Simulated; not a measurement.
Relaxation of C2H7FSi2 (drawn as C=[Si](F)[SiH2]C). Method: PBE/def2-TZVP, restricted as run.

Input:
```yaml
crystal:
  periodic: [false, false, false]
  atoms:
    - { symbol: C, position_ang: [-2.1448, 0.1081, -0.3411] }
    - { symbol: C, position_ang: [2.7105, 0.0409, 0.2054] }
    - { symbol: F, position_ang: [1.0309, 1.4304, -1.7198] }
    - { symbol: Si, position_ang: [1.1931, 0.4, -0.395] }
    - { symbol: Si, position_ang: [-0.6212, -0.4857, 0.5582] }
    - { symbol: H, position_ang: [-2.1991, 1.2147, -0.2851] }
    - { symbol: H, position_ang: [-3.0471, -0.3312, 0.1315] }
    - { symbol: H, position_ang: [-2.0929, -0.2066, -1.4036] }
    - { symbol: H, position_ang: [2.8134, -0.6219, 1.0574] }
    - { symbol: H, position_ang: [3.5921, 0.4707, -0.257] }
    - { symbol: H, position_ang: [-0.5471, -1.9522, 0.483] }
    - { symbol: H, position_ang: [-0.688, -0.0675, 1.9661] }
basis:
  gaussian: { orbitals: def2-TZVP }
hamiltonian:
  xc: pbe
magnetization:
  spin_polarized: false
relax:
  f_tol: 0.004
  max_steps: 150
  escape_saddle: false
```

Output:

```
[...]
integrals: 0.13 GiB planned
1328 factors; their error is unknown
mean field: 0.89 GiB planned
mean field evaluation 1: about -20627.7092 eV, gradient 9.7e1 eV
mean field evaluation 2: about -20572.2282 eV, gradient 1.5e2 eV
mean field evaluation 4: about -20646.3760 eV, gradient 3.2e1 eV
mean field evaluation 8: about -20649.2900 eV, gradient 2.0e-1 eV
mean field evaluation 16: about -20649.2633 eV, gradient 3.8e-3 eV
mean field -20649.26334705 eV, -758.8464314305 hartree, gradient 4.0e-5 eV, S^2 0.000000; 0 other end points of the search recorded, 0 dependent functions left out
the calculation of the forces begins
reference -20649.26339342 eV, -758.8464331349 hartree; 28, 28 occupied and 181, 181 virtual orbitals, 1328 factors
relax step   1: F+E_penalty+E_count = -20649.26334705 eV  Δ(F+E_penalty+E_count) = +0.000e0 eV  max|allowed force component| = 1.805e0 eV/Å  Δτ_max = 0.0000 Å  (31 SCF iters, accepted)
these checks for a lower state are left out or cut short: starts, cluster_reference, orbital_swaps, neighbouring_geometries, increment
integrals: 0.13 GiB planned
1328 factors; their error is unknown
mean field: 0.88 GiB planned
mean field -20649.49249930 eV, -758.8548526205 hartree, gradient 2.6e-5 eV, S^2 0.000000; 0 other end points of the search recorded, 0 dependent functions left out
the calculation of the forces begins
reference -20649.49254568 eV, -758.8548543250 hartree; 28, 28 occupied and 181, 181 virtual orbitals, 1328 factors
relax step   2: F+E_penalty+E_count = -20649.49249930 eV  Δ(F+E_penalty+E_count) = -2.292e-1 eV  max|allowed force component| = 1.046e0 eV/Å  Δτ_max = 0.1950 Å  (32 SCF iters, accepted)
these checks for a lower state are left out or cut short: starts, cluster_reference, orbital_swaps, neighbouring_geometries, increment
integrals: 0.13 GiB planned
1328 factors; their error is unknown
mean field: 0.88 GiB planned
mean field evaluation 32: about -20649.5293 eV, gradient 2.9e-3 eV
mean field -20649.52929598 eV, -758.8562048737 hartree, gradient 1.0e-5 eV, S^2 0.000000; 0 other end points of the search recorded, 0 dependent functions left out
the calculation of the forces begins
reference -20649.52934243 eV, -758.8562065807 hartree; 28, 28 occupied and 181, 181 virtual orbitals, 1328 factors
relax step   3: F+E_penalty+E_count = -20649.52929598 eV  Δ(F+E_penalty+E_count) = -3.680e-2 eV  max|allowed force component| = 4.140e-1 eV/Å  Δτ_max = 0.0656 Å  (33 SCF iters, accepted)
these checks for a lower state are left out or cut short: starts, cluster_reference, orbital_swaps, neighbouring_geometries, increment
integrals: 0.13 GiB planned
1328 factors; their error is unknown
mean field: 0.88 GiB planned
mean field -20649.53716567 eV, -758.8564940792 hartree, gradient 1.1e-5 eV, S^2 0.000000; 0 other end points of the search recorded, 0 dependent functions left out
the calculation of the forces begins
reference -20649.53721213 eV, -758.8564957867 hartree; 28, 28 occupied and 181, 181 virtual orbitals, 1328 factors
relax step   4: F+E_penalty+E_count = -20649.53716567 eV  Δ(F+E_penalty+E_count) = -7.870e-3 eV  max|allowed force component| = 6.551e-2 eV/Å  Δτ_max = 0.0477 Å  (33 SCF iters, accepted)
these checks for a lower state are left out or cut short: starts, cluster_reference, orbital_swaps, neighbouring_geometries, increment
integrals: 0.13 GiB planned
1328 factors; their error is unknown
mean field: 0.88 GiB planned
mean field -20649.53748404 eV, -758.8565057793 hartree, gradient 1.0e-5 eV, S^2 0.000000; 0 other end points of the search recorded, 0 dependent functions left out
the calculation of the forces begins
reference -20649.53753051 eV, -758.8565074870 hartree; 28, 28 occupied and 181, 181 virtual orbitals, 1328 factors
relax step   5: F+E_penalty+E_count = -20649.53748404 eV  Δ(F+E_penalty+E_count) = -3.184e-4 eV  max|allowed force component| = 2.840e-2 eV/Å  Δτ_max = 0.0083 Å  (34 SCF iters, accepted)
these checks for a lower state are left out or cut short: starts, cluster_reference, orbital_swaps, neighbouring_geometries, increment
integrals: 0.13 GiB planned
1328 factors; their error is unknown
mean field: 0.88 GiB planned
mean field -20649.53755992 eV, -758.8565085678 hartree, gradient 1.1e-5 eV, S^2 0.000000; 0 other end points of the search recorded, 0 dependent functions left out
the calculation of the forces begins
reference -20649.53760639 eV, -758.8565102754 hartree; 28, 28 occupied and 181, 181 virtual orbitals, 1328 factors
relax step   6: F+E_penalty+E_count = -20649.53755992 eV  Δ(F+E_penalty+E_count) = -7.588e-5 eV  max|allowed force component| = 1.400e-2 eV/Å  Δτ_max = 0.0069 Å  (34 SCF iters, accepted)
these checks for a lower state are left out or cut short: starts, cluster_reference, orbital_swaps, neighbouring_geometries, increment
integrals: 0.13 GiB planned
1328 factors; their error is unknown
mean field: 0.88 GiB planned
mean field -20649.53759920 eV, -758.8565100114 hartree, gradient 1.0e-5 eV, S^2 0.000000; 0 other end points of the search recorded, 0 dependent functions left out
the calculation of the forces begins
reference -20649.53764567 eV, -758.8565117190 hartree; 28, 28 occupied and 181, 181 virtual orbitals, 1328 factors
relax step   7: F+E_penalty+E_count = -20649.53759920 eV  Δ(F+E_penalty+E_count) = -3.928e-5 eV  max|allowed force component| = 3.464e-3 eV/Å  Δτ_max = 0.0039 Å  (34 SCF iters, accepted)
integrals: 0.13 GiB planned
1328 factors; their error is unknown
mean field: 0.88 GiB planned
mean field evaluation 64: about -20649.5376 eV, gradient 3.2e-5 eV
mean field -20649.53759920 eV, -758.8565100114 hartree, gradient 3.2e-5 eV, S^2 0.000000; 1 other end points of the search recorded, 0 dependent functions left out
the calculation of the forces begins
reference -20649.53764567 eV, -758.8565117190 hartree; 28, 28 occupied and 181, 181 virtual orbitals, 1328 factors
Total energy: -20649.53764567 eV, -758.8565117190 hartree
Atom 0 at    -2.206746     0.132924    -0.378507 Å, force    -0.000464     0.000566    -0.000555 eV/Å
Atom 1 at     2.881525     0.087232     0.162647 Å, force    -0.001026     0.000046     0.001291 eV/Å
Atom 2 at     0.934344     1.313980    -1.580755 Å, force    -0.003464     0.000140    -0.001119 eV/Å
Atom 3 at     1.263455     0.345204    -0.319127 Å, force    -0.000291     0.002256    -0.001852 eV/Å
Atom 4 at    -0.724255    -0.514802     0.585079 Å, force     0.002188     0.000313    -0.000382 eV/Å
Atom 5 at    -2.252655     1.229632    -0.336185 Å, force    -0.000243    -0.000394    -0.000470 eV/Å
Atom 6 at    -3.137308    -0.270018     0.046066 Å, force    -0.000226    -0.000322     0.000373 eV/Å
Atom 7 at    -2.149111    -0.166162    -1.433910 Å, force    -0.000131     0.000479     0.000077 eV/Å
Atom 8 at     3.079403    -0.567493     1.013749 Å, force     0.000828    -0.001822     0.001468 eV/Å
Atom 9 at     3.752899     0.531801    -0.318794 Å, force     0.002496    -0.000725     0.000560 eV/Å
Atom 10 at    -0.650085    -2.009308     0.533846 Å, force     0.000075    -0.000494     0.000175 eV/Å
Atom 11 at    -0.791666    -0.113290     2.025891 Å, force     0.000260    -0.000042     0.000434 eV/Å
Dipole moment:    -0.416088    -0.114927     0.106550 e Å
```

Vibrations at the relaxed geometry, end of the output:

```
Atom 4 at    -0.724255    -0.514803     0.585079 Å, force     0.002213     0.000368    -0.000448 eV/Å
Atom 5 at    -2.252655     1.229632    -0.336186 Å, force    -0.000300    -0.000370    -0.000517 eV/Å
Atom 6 at    -3.137308    -0.270018     0.046066 Å, force    -0.000239    -0.000316     0.000363 eV/Å
Atom 7 at    -2.149111    -0.166162    -1.433910 Å, force    -0.000187     0.000515     0.000038 eV/Å
Atom 8 at     3.079403    -0.567493     1.013749 Å, force     0.000785    -0.001832     0.001476 eV/Å
Atom 9 at     3.752899     0.531801    -0.318794 Å, force     0.002512    -0.000733     0.000572 eV/Å
Atom 10 at    -0.650085    -2.009308     0.533846 Å, force     0.000046    -0.000501     0.000137 eV/Å
Atom 11 at    -0.791666    -0.113290     2.025891 Å, force     0.000228    -0.000007     0.000428 eV/Å
Dipole moment:    -0.416087    -0.114927     0.106550 e Å
Vibrations: -46.30 91.71 131.10 165.39 187.69 245.45 400.27 423.03 522.01 574.19 644.42 651.36 667.81 700.15 806.56 857.59 858.41 908.30 992.91 1236.46 1319.73 1405.77 1407.61 2151.64 2156.42 2982.05 3063.80 3069.26 3081.97 3176.49 cm⁻¹, zero-point energy 2.162258 eV
```

Outcome: the intended bonds are there; first-order saddle, 46i cm⁻¹. The symmetry of the start probably held the run here. Following the imaginary mode down leads 0.039 eV lower, to a minimum (same bonds; C1). Another start of this set ends 1.39 eV lower than that end (bonds 4 C–H, 4 C–Si, 1 F–Si, 3 H–Si, 1 Si–Si; Cs). Bonds are judged by distance (1.2 times the sum of covalent radii, 1.32 for bridging hydrogen, 1.5 where pieces are held stiffly; atoms across a flat four-ring of two O, N, S or halogen bridges, and doubly bridged s-block atoms, are not joined).
